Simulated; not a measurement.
Reactions of BrClFHSn, SMILES `[F][SnH]([Cl])[Br]`.

Program: an electronic-structure code. Geometries: PBE0-D4/def2-TZVP. ΔE: electronic, gas phase. CCSD(T)/CBS is the MP2 limit (def2-TZVPP, def2-QZVPP) plus CCSD(T) − MP2 in def2-TZVPP, frozen cores. This one scheme is used for every species. DFT in def2-TZVPP. Elements past krypton have def2 core potentials. For Br, Ge, Sn outer-core shells are correlated without core-valence functions, which leaves a few kJ/mol of doubt a bond. Scalar relativity is left out up to krypton. One conformer a species, not always the lowest.

```tsv
reaction	MP2/CBS(def2) (kJ/mol)	ωB97X-V (kJ/mol)
`[F][SnH]([Cl])[Br]` + `Cl[SiH2][GeH2][Cl]` → `[F][SnH]([Cl])[Cl]` + `[Cl][GeH2][SiH2]Br`	14	13
`[F][SnH]([Cl])[Br]` + NH₃ → `[NH2][SnH]([F])[Cl]` + HBr	96	90
`[F][SnH]([Cl])[Br]` + CH₃OH → `C[O][SnH]([F])[Cl]` + HBr	73	70
`[F][SnH]([Cl])[Br]` + `BN` → `N[BH][SnH]([F])[Cl]` + HBr	81	77
```

(1) Give the CCSD(T)/CBS values in the same order. (Estimate.)

Largest T1 diagnostic: 0.014, for `N[BH][SnH]([F])[Cl]`.

## Answers

(1) The calculation gave: 14, 93, 71, 77 kJ/mol.

Wall times of runs on species here (2 to 9 atoms): PBE0-D4/def2-TZVPP single point (11 runs), 0.46 to 4.2 s each; PBE0-D4/def2-TZVP vibrational analysis (11 runs), 3.5 s to 2.3 min each. They ran on 2 to 4 threads of various AMD EPYC and Arm Neoverse processors (where recorded). Some hosts were shared, and the program was a development build.
